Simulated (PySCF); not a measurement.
B(Me)2(OH)(NH3) (C₂H₁₀BNO), SMILES CB(C)O.N (of its parts, which are bonded in the computed structure), neutral, multiplicity 1. Atoms are numbered in the order given.

```xyz
15

B     -0.1498     0.0411     0.0857
C     -0.0741     1.6456    -0.0679
H      0.9176     2.0767     0.1584
H     -0.7864     2.1114     0.6329
H     -0.3675     1.9858    -1.0775
C      0.3151    -0.5518     1.5167
H      1.3218    -0.2203     1.8263
H      0.3127    -1.6586     1.5567
H     -0.3754    -0.2082     2.3056
O     -1.3723    -0.5009    -0.4460
H     -1.6738    -1.2437     0.0810
N      1.0255    -0.5250    -1.0291
H      1.0892    -1.5430    -1.0038
H      1.9535    -0.1337    -0.8684
H      0.7113    -0.2532    -1.9613
```
Charge 0, spin multiplicity 1.

Geometry optimised at PBE0-D3(BJ)/def2-SVP. The structure was generated by enumeration; whether it is a known compound was not checked. One conformer was computed; it need not be the lowest.

These are PBE0/pcSseg-1 (PySCF) values and carry that method's errors.

GIAO shieldings, no solvent; atoms alike by connectivity are averaged. δ = σ(ref) − σ: ¹¹B against BF3 (σ = 88.8 ppm); ¹³C against TMS (σ = 186.3 ppm); ¹H against TMS (σ = 31.56 ppm); ¹⁷O against H2O (σ = 334.2 ppm); ¹⁵N against NH3 (σ = 267.4 ppm), references at their B3LYP-D3(BJ)/def2-TZVP geometries, non-relativistic.

```json
[
 {"nucleus": "¹¹B", "atoms": "B1", "count": "1", "δ (ppm)": "-11.8"},
 {"nucleus": "¹³C", "atoms": "C2, C6", "count": "2", "δ (ppm)": "10.4"},
 {"nucleus": "¹H", "atoms": "H13, H14, H15", "count": "3", "δ (ppm)": "2.22"},
 {"nucleus": "¹H", "atoms": "H11", "count": "1", "δ (ppm)": "0.36"},
 {"nucleus": "¹H", "atoms": "H3, H4, H5, H7, H8, H9", "count": "6", "δ (ppm)": "0.02"},
 {"nucleus": "¹⁷O", "atoms": "O10", "count": "1", "δ (ppm)": "60.1"},
 {"nucleus": "¹⁵N", "atoms": "N12", "count": "1", "δ (ppm)": "70.5"}
]
```
